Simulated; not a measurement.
Fm X, 91 electrons, occupied as [Rn] 5f5.

Method: scalar-relativistic Kohn-Sham, PBEsol, spin-unpolarised, spherical densities, point nucleus; computed with a radial shooting solver on a logarithmic mesh with Libxc functionals.

Energy parts (eV):
total: -944343.60
kinetic: 1160722.71
electron-nucleus: -2422830.70
Hartree: 332355.78
exchange-correlation: -14591.39

Orbitals (lengths in bohr, moments of r in powers of bohr; r(max) is where P^2 peaks):
orbital	occ.	eigenvalue (eV)	r(max)	<r>	<1/r>	<r^2>
1s	2	-143109.3	0.006889	0.01196	145.0	0.0002039
2s	2	-27783.22	0.04215	0.05022	34.16	0.003015
2p	6	-22303.37	0.03708	0.04812	26.91	0.002846
3s	2	-7317.715	0.1202	0.1299	12.45	0.01937
3p	6	-5827.487	0.1253	0.1364	10.45	0.02162
3d	10	-4711.111	0.1029	0.1247	9.591	0.01815
4s	2	-2069.928	0.2665	0.2790	5.456	0.08780
4p	6	-1585.371	0.2895	0.3047	4.667	0.1054
4d	10	-1160.092	0.2919	0.3147	4.210	0.1138
4f	14	-730.3538	0.2493	0.3042	3.874	0.1074
5s	2	-597.9105	0.5411	0.5631	2.538	0.3542
5p	6	-440.8121	0.6059	0.6365	2.161	0.4541
5d	10	-292.2685	0.6713	0.7236	1.842	0.5919
6s	2	-197.6424	1.085	1.138	1.184	1.436
6p	6	-151.7169	1.261	1.330	0.9889	1.961
5f	5	-151.6165	0.7778	0.8995	1.433	0.9340
6d	0	-107.1982	1.521	1.620	0.7996	2.919
7s	0	-92.8036	2.094	2.123	0.6221	4.976

The highest occupied level is 5f at -151.62 eV. Summed over all electrons, <r^2> = 32.49 bohr^2, which gives a Langevin (diamagnetic) susceptibility term of -25.7 x 10^-6 cm^3/mol.

The calculation behind this needed 0.15 s of wall time on one thread (processor not recorded).
